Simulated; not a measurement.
Z-matrix (Å, degrees):
```
C
C 1 1.521
H 1 1.093 2 111.9
H 1 1.095 2 111.4 3 -119.9
H 1 1.093 2 111.9 3 120.2
In 2 2.153 1 113.7 3 -60.0
H 2 1.093 1 111.3 3 60.5
H 2 1.093 1 111.2 3 179.0
S 6 2.402 2 120.8 1 -0.3
N 6 2.016 2 127.4 1 173.9
H 9 1.343 6 93.4 2 -1.4
H 10 1.008 6 120.0 2 25.2
H 10 1.009 6 119.0 2 165.4
```

The species carries charge 0 and has multiplicity 1. In takes the def2 core potential.

Task: List the PBE0/def2-TZVPP orbital energies in eV. (An estimate is asked.)

Result: The calculation gave: Occupied: -2421.80, -390.55, -278.41, -278.17, -217.13, -160.96, -160.88, -160.79, -128.04, -84.52, -84.30, -84.20, -23.16, -21.67, -21.35, -21.05, -20.99, -20.71, -20.65, -19.16, -17.19, -12.96, -12.59, -12.18, -11.60, -10.85, -10.27, -9.99, -8.70, -7.43, -7.32, -6.85. Lowest empty: -0.66, -0.42, 0.42, 0.71, 1.21, 1.80, 2.46, 2.74.
